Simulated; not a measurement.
Q: Isoelectronic series with 48 electrons, all held in the configuration [Kr] 4d10 4f2, which need not be the ground one along the series. All-electron calculation, scalar-relativistic Kohn-Sham, SCAN, spin-unpolarised, spherical densities, finite nucleus; meta-GGA in the generalised Kohn-Sham scheme; Fermi nuclear charge, rms radius of each element as measured or else 0.836 A^(1/3) + 0.57 fm. Program: a radial shooting solver on a logarithmic mesh with Libxc functionals. Total energies (hartree) and mean radii <r> (bohr):

| ion | E (hartree) | 4f | 4d | 4p |
|---|---|---|---|---|
| Gd16+ | -11189.7980 | 0.6290 | 0.5970 | 0.5667 |
| Tb17+ | -11613.3225 | 0.6024 | 0.5791 | 0.5520 |
| Dy18+ | -12045.7823 | 0.5785 | 0.5623 | 0.5381 |
| Ho19+ | -12487.3938 | 0.5567 | 0.5466 | 0.5248 |
| Er20+ | -12938.1429 | 0.5368 | 0.5317 | 0.5121 |
| Tm21+ | -13398.1647 | 0.5185 | 0.5176 | 0.5000 |
| Yb22+ | -13867.4508 | 0.5016 | 0.5042 | 0.4885 |
| Lu23+ | -14346.1449 | 0.4859 | 0.4916 | 0.4774 |
| Hf24+ | -14834.3732 | 0.4713 | 0.4796 | 0.4668 |
| Ta25+ | -15332.1600 | 0.4576 | 0.4682 | 0.4567 |
| W26+ | -15839.6045 | 0.4449 | 0.4573 | 0.4470 |
| Re27+ | -16356.8177 | 0.4328 | 0.4469 | 0.4376 |
| Os28+ | -16883.8528 | 0.4215 | 0.4370 | 0.4286 |
| Ir29+ | -17420.8967 | 0.4108 | 0.4276 | 0.4200 |
| Pt30+ | -17967.9715 | 0.4007 | 0.4185 | 0.4117 |
| Au31+ | -18525.2353 | 0.3912 | 0.4098 | 0.4037 |
| Hg32+ | -19092.7630 | 0.3821 | 0.4015 | 0.3959 |
| Tl33+ | -19670.7175 | 0.3734 | 0.3935 | 0.3885 |
| Pb34+ | -20259.1764 | 0.3652 | 0.3858 | 0.3813 |
| Bi35+ | -20858.2959 | 0.3573 | 0.3784 | 0.3744 |
| At37+ | -22089.0724 | 0.3427 | 0.3645 | 0.3612 |

Estimate the row of Po36+.

A: E (hartree) -21468.1549; 4f 0.3498; 4d 0.3713; 4p 0.3676.

Timing: 22 timed runs behind this needed 0.07 s of wall time each, on one thread (processor not recorded).
